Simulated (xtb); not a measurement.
xtb input:

```bash
xtb mol.xyz --gfn 1 --opt tight --chrg 0 --uhf 0
```
mol.xyz:
```
10

C      2.38758414     0.80079389     0.28585759
C      1.27528264     0.37104425     0.15370877
S     -0.31504656    -0.27778428    -0.03461209
C     -1.29058807     1.20082455    -0.18401224
O     -0.66215839    -0.93827273     1.19242635
O     -0.35052804    -0.98300200    -1.28511759
H      3.37706810     1.17340083     0.40358983
H     -0.96215418     1.75497993    -1.06015422
H     -1.18680797     1.78722519     0.72590300
H     -2.31954179     0.86316428    -0.30733999
```

### Question
Which total energy does the run end on?

### Answer
-21.42214 Eh (GFN1-xTB).
